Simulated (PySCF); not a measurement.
Isomers of C3H16Si4 side by side.

PySCF, wB97X-D/def2-SVPD, density fitting, gas phase; each molecule at its own PBE0-D3(BJ)/def2-SVP geometry, one conformer. Singlet excitations by full TDDFT with frozen cores, triplets by Tamm–Dancoff TDDFT and ionisation energies by ΔSCF, from the lowest of the holes tried. 

Torsions of the conformers computed, which needn't be the lowest (atom-mapped SMILES):
- `[CH3:1][CH:2]([CH3:3])[SiH2:4][SiH2:5][SiH2:6][SiH3:7]`: C1–C2–Si4–Si5 -177°, C2–Si4–Si5–Si6 45°, Si4–Si5–Si6–Si7 54°
- `[CH3:1][SiH2:2][C@H:3]([SiH3:4])[SiH2:5][CH2:6][SiH3:7]`: C1–Si2–C3–Si4 65°, Si2–C3–Si5–C6 -56°, C3–Si5–C6–Si7 -56°
- `[CH3:1][Si@@H:2]([CH2:3][SiH3:4])[CH:5]([SiH3:6])[SiH3:7]`: C1–Si2–C3–Si4 -55°, C1–Si2–C5–Si6 -47°
- `[CH3:1][CH:2]([CH3:3])[Si:4]([SiH3:5])([SiH3:6])[SiH3:7]`: C1–C2–Si4–Si5 63°
- `[CH3:1][CH2:2][CH2:3][SiH2:4][SiH2:5][SiH2:6][SiH3:7]`: C1–C2–C3–Si4 -179°, C2–C3–Si4–Si5 180°, C3–Si4–Si5–Si6 177°, Si4–Si5–Si6–Si7 57°
- `[CH3:1][CH2:2][SiH2:3][Si@@H:4]([SiH3:5])[SiH2:6][CH3:7]`: C1–C2–Si3–Si4 180°, C2–Si3–Si4–Si5 -41°, Si3–Si4–Si6–C7 -52°
- `[SiH3:1][CH2:2][SiH2:3][CH2:4][SiH2:5][CH2:6][SiH3:7]`: Si1–C2–Si3–C4 58°, C2–Si3–C4–Si5 179°, Si3–C4–Si5–C6 -63°, C4–Si5–C6–Si7 -177°
- `[CH3:1][CH2:2][CH2:3][SiH2:4][SiH:5]([SiH3:6])[SiH3:7]`: C1–C2–C3–Si4 179°, C2–C3–Si4–Si5 -179°, C3–Si4–Si5–Si6 61°

Reference: `CC(C)[SiH2][SiH2][SiH2][SiH3]`, with HOMO energy -9.43 eV, LUMO energy 1.45 eV, lowest singlet excitation 6.53 eV, lowest triplet excitation 5.84 eV, mean polarisability 157.0 au, dipole moment 0.83 D and vertical ionisation energy 9.39 eV.

Changes against it:

```
                        molecule  Δ electronic energy (kcal/mol)  Δ HOMO energy (eV)  Δ LUMO energy (eV)  Δ lowest singlet excitation (eV)  Δ lowest triplet excitation (eV)  Δ mean polarisability (au)  Δ dipole moment (D)  Δ vertical ionisation energy (eV)
C[Si@@H](C[SiH3])C([SiH3])[SiH3]                           -15.9               -0.75               +0.32                             +1.35                             +1.76                       -12.8                -0.11                              +0.73
     CCC[SiH2][SiH2][SiH2][SiH3]                            -1.5               +0.06               +0.03                             +0.11                             +0.09                        +4.0                +0.29                              -0.07
     [SiH3]C[SiH2]C[SiH2]C[SiH3]                           -14.4               -0.78               +0.38                             +1.47                             +1.86                        -9.9                +0.92                              +0.82
    CCC[SiH2][SiH]([SiH3])[SiH3]                            -2.6               +0.01                0.00                             +0.10                             +0.19                        +4.0                +0.25                              -0.04
```

Rows whose labels were lost:

```
row  Δ electronic energy (kcal/mol)  Δ HOMO energy (eV)  Δ LUMO energy (eV)  Δ lowest singlet excitation (eV)  Δ lowest triplet excitation (eV)  Δ mean polarisability (au)  Δ dipole moment (D)  Δ vertical ionisation energy (eV)
  P                            -0.1               -0.06               -0.07                             -0.04                             -0.03                        +1.1                +0.38                              +0.02
  Q                            -9.8               +0.10               -0.06                             -0.03                             +0.02                        +0.2                +0.47                              -0.13
  R                           -15.5               -0.82               +0.20                             +1.26                             +1.71                       -13.4                +0.13                              +0.82
```

Which row belongs to which of `C[SiH2][C@H]([SiH3])[SiH2]C[SiH3]`, `CC(C)[Si]([SiH3])([SiH3])[SiH3]` and `CC[SiH2][Si@@H]([SiH3])[SiH2]C`?

P = `CC(C)[Si]([SiH3])([SiH3])[SiH3]`, Q = `CC[SiH2][Si@@H]([SiH3])[SiH2]C` and R = `C[SiH2][C@H]([SiH3])[SiH2]C[SiH3]`. P and Q are told apart most clearly by the electronic energy (-0.1 against -9.8 kcal/mol); P and R are told apart most clearly by the lowest triplet excitation (-0.03 against +1.71 eV); Q and R are told apart most clearly by the lowest triplet excitation (+0.02 against +1.71 eV); P comes close to the labelled row of `CCC[SiH2][SiH]([SiH3])[SiH3]` in every column; R lies nearest to the labelled row of `C[Si@@H](C[SiH3])C([SiH3])[SiH3]`.

Which row has the smallest HOMO–LUMO gap and which the largest, and does the HOMO or the LUMO shift more there?

Smallest, counted from the reference: Q, -0.16 eV (HOMO +0.10, LUMO -0.06), the larger shift being that of the HOMO. Largest: `[SiH3]C[SiH2]C[SiH2]C[SiH3]`, +1.16 eV (HOMO -0.78, LUMO +0.38), the larger shift being that of the HOMO.

Note: wB97X-D ran without an empirical dispersion term, which enters the total energy and its gradient alone.

Run times: 8 timed runs behind this (TDDFT wB97X-D/def2-SVPD; inputs of 23 atoms) took 8.2 to 21 min of wall time each (median 15 min), on one thread of Arm Neoverse N1 or Intel Xeon 6975P-C. The hosts were shared with other jobs, which can slow a run.
